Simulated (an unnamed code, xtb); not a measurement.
C7H4OS: 6 structures ranked

6 gas-phase structures of C7H4OS, from a drawn sample of its isomers (lower ones may exist). Each was relaxed with GFN2-xTB:

A. `C#CC1=CC(=O)C=CS1`, a singlet
B. `C#Cc1ccc(C=O)s1`, a singlet
C. `O=CC#Cc1ccsc1`, a singlet
D. `C#CC1=CC(=S)C=CO1`, a singlet
E. `C#CC1=COC=CC1=S`, a singlet
F. `CC#CC1=CC(=S)C1=O`, a singlet

Task: Estimate their order in r2SCAN-D4/def2-SVP energy at these geometries, lowest first.

Result: Calculated order at r2SCAN-D4/def2-SVP: B (0.0), C (16.0), A (28.3), D (57.3), E (61.5), F (111.8) kJ/mol.

Energies above the lowest of each column, in kJ/mol; the last columns are at B3LYP-D3(BJ)/def2-SVP geometries and were run for some of them only (a dash: not run or not comparable):

```json
{"structure": "B", "GFN2-xTB": "11.1", "HF/STO-3G": "0.6", "r2SCAN-D4/def2-SVP": "0.0", "B3LYP-D3(BJ)/def2-SVP": "0.0", "CCSD(T)/def2-SVP + ΔMP2/def2-TZVPP": "0.0"}
{"structure": "C", "GFN2-xTB": "14.3", "HF/STO-3G": "0.0", "r2SCAN-D4/def2-SVP": "16.0", "B3LYP-D3(BJ)/def2-SVP": "15.3", "CCSD(T)/def2-SVP + ΔMP2/def2-TZVPP": "13.0"}
{"structure": "A", "GFN2-xTB": "32.3", "HF/STO-3G": "35.0", "r2SCAN-D4/def2-SVP": "28.3", "B3LYP-D3(BJ)/def2-SVP": "23.9", "CCSD(T)/def2-SVP + ΔMP2/def2-TZVPP": "28.8"}
{"structure": "D", "GFN2-xTB": "0.0", "HF/STO-3G": "89.1", "r2SCAN-D4/def2-SVP": "57.3", "B3LYP-D3(BJ)/def2-SVP": "52.9", "CCSD(T)/def2-SVP + ΔMP2/def2-TZVPP": "–"}
{"structure": "E", "GFN2-xTB": "2.3", "HF/STO-3G": "89.0", "r2SCAN-D4/def2-SVP": "61.5", "B3LYP-D3(BJ)/def2-SVP": "54.9", "CCSD(T)/def2-SVP + ΔMP2/def2-TZVPP": "–"}
{"structure": "F", "GFN2-xTB": "115.3", "HF/STO-3G": "162.2", "r2SCAN-D4/def2-SVP": "111.8", "B3LYP-D3(BJ)/def2-SVP": "–", "CCSD(T)/def2-SVP + ΔMP2/def2-TZVPP": "–"}
```

CCSD(T)/def2-SVP + ΔMP2/def2-TZVPP puts B lowest of those it was run on; GFN2-xTB picks D. Flexible structures stand in one conformer each, not always the lowest. Frequencies (GFN2-xTB) were run for A, B, C alone. ΔMP2 is the change of the MP2 energy from the smaller to the larger basis.

Over these structures GFN2-xTB departs from r2SCAN-D4/def2-SVP by 27.8 kJ/mol on average once a common shift is removed. The r2SCAN-D4/def2-SVP energy: about 1.8 s on a shared host (unnamed code).

Hardware for the timed runs behind this: 4 threads of Arm Neoverse V2. The machines were shared, and the unnamed code was a development build.
